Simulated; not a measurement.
C₄H₉B, SMILES `C=C(C)BC`, charge 0, multiplicity 1.

(1) Give a relaxed structure at PBE0-D4/def2-TZVP. (Estimate.)

Answers

(1) Computed: 
Cartesian coordinates in Å:
```
C -0.120 1.079 -1.729
C -0.024 0.545 -0.504
C 0.098 1.417 0.711
B -0.043 -1.002 -0.398
C 0.045 -1.800 0.939
H -0.209 0.446 -2.606
H -0.113 2.154 -1.901
H -0.721 1.230 1.412
H 0.092 2.479 0.458
H 1.023 1.202 1.256
H -0.152 -1.616 -1.426
H 0.791 -2.600 0.869
H -0.909 -2.326 1.086
H 0.243 -1.208 1.834
```
This is one stationary point; other conformers may exist.

Wall-clock time of a run on this molecule (14 atoms): PBE0-D4/def2-TZVP relaxation, 55 s. It ran on 4 threads of Arm Neoverse V2. The host was shared, and the program was a development build.
